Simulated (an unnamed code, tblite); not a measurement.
Removing an electron: Cu(NCMe)(N(SiH3)2) (C2H9CuN2Si2). Total charge 0; singlet. Geometry: r2SCAN-D4/def2-SVP. The unnamed code, gas phase; energy differences of separate SCF runs; the oxidised species was run as a doublet alone.

```csv
atom,x (Å),y (Å),z (Å)
Cu1,0.039,0.001,0.008
N2,1.798,0.177,0.354
C3,2.935,0.292,0.577
C4,4.347,0.436,0.853
H5,4.929,0.365,-0.079
H6,4.680,-0.357,1.540
H7,4.544,1.413,1.320
N8,-1.745,-0.177,-0.345
Si9,-2.411,-1.763,-0.249
Si10,-2.611,1.261,-0.738
H11,-3.494,-1.900,0.786
H12,-1.341,-2.751,0.116
H13,-3.016,-2.240,-1.542
H14,-3.254,1.221,-2.098
H15,-1.681,2.440,-0.735
H16,-3.717,1.582,0.231
```

The xTB rows come from tblite.

| level | −HOMO (eV) | vertical IE (eV) | −LUMO (eV) | HOMO–LUMO gap (eV) |
| --- | --- | --- | --- | --- |
| GFN1-xTB | 10.21 | 12.53 | 7.94 | 2.27 |
| GFN2-xTB | 8.86 | 11.55 | 7.29 | 1.57 |
| r2SCAN-D4/def2-TZVP | 4.93 | 7.35 | 1.77 | 3.16 |

Estimate the rows for PBE-D4/def2-TZVP, PBE0-D4/def2-TZVP.


| level | −HOMO (eV) | vertical IE (eV) | −LUMO (eV) | HOMO–LUMO gap (eV) |
| --- | --- | --- | --- | --- |
| PBE-D4/def2-TZVP | 4.78 | 7.36 | 1.98 | 2.80 |
| PBE0-D4/def2-TZVP | 5.88 | 7.46 | 1.06 | 4.82 |

  Raw xTB energy differences between charge states are shifted by several eV; the methods need an empirical correction for them.

Run times (inputs of 16 atoms), on Arm Neoverse V2: PBE0-D4/def2-TZVP single point in the unnamed code (2 runs), 11 to 31 s each on 4 threads. Each time covers all that its run computed. The hosts were shared, so the times are rough. The unnamed code was a development build.
